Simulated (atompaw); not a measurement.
**Pseudopotential generation for Lr: PAW (atompaw), PBE, scalar-relativistic.**

| Item | Value |
| --- | --- |
| Element | lawrencium (Lr) |
| Generator | atompaw 4.2.0.5 |
| Type | PAW |
| Functional | PBE |
| Relativity | scalar-relativistic |
| Frozen core | [Xe] 4f14 5d10 |
| Valence charge | 25 |
| Reference configuration | 5f13 6s2 6p6 6d1 7s2 7p1 |
| Partial waves | 6s (bound): rc 2.20 bohr; 7s (bound): rc 2.60 bohr; 6p (bound): rc 2.25 bohr; 7p (bound): rc 2.60 bohr; 6d (bound): rc 2.60 bohr; 6d channel at 0.25 Ry: rc 2.60 bohr; 5f (bound): rc 1.35 bohr; 5f channel at 0.15 Ry: rc 1.35 bohr |
| Local potential | bessel scheme, radius 1.80 bohr |
| Core correction | smooth core density matched at 2.25 bohr |
| Augmentation charge | gaussian compensation charge, radius 2.60 bohr; PAW radius 2.60 bohr; waves and projectors: modrrkj vanderbiltortho |

All-electron outer shells of the reference configuration (PBE, scalar-relativistic, ld1.x):

```json
{"shell": "5p", "level (eV)": "-328.45", "outermost node (bohr)": "0.34", "outermost maximum (bohr)": "0.58"}
{"shell": "5d", "level (eV)": "-166.89", "outermost node (bohr)": "0.36", "outermost maximum (bohr)": "0.64"}
{"shell": "6s", "level (eV)": "-78.09", "outermost node (bohr)": "0.62", "outermost maximum (bohr)": "1.07"}
{"shell": "6p", "level (eV)": "-35.57", "outermost node (bohr)": "0.72", "outermost maximum (bohr)": "1.30"}
{"shell": "5f", "level (eV)": "-19.58", "outermost node (bohr)": "0.35", "outermost maximum (bohr)": "0.76"}
{"shell": "7s", "level (eV)": "-7.24", "outermost node (bohr)": "1.38", "outermost maximum (bohr)": "2.73"}
{"shell": "6d", "level (eV)": "-4.16", "outermost node (bohr)": "0.85", "outermost maximum (bohr)": "1.90"}
{"shell": "7p", "level (eV)": "-2.03", "outermost node (bohr)": "1.79", "outermost maximum (bohr)": "4.02"}
```

Problem. Is a potential produced?

Solution. No. atompaw 4.2.0.5 stopped with "atompaw: The overlap operator has at least one negative eigenvalue!": the overlap operator built from these waves and projectors is not positive definite.

Timing: the atompaw run behind this lasted 7.4 s of wall time on one thread (processor not recorded).
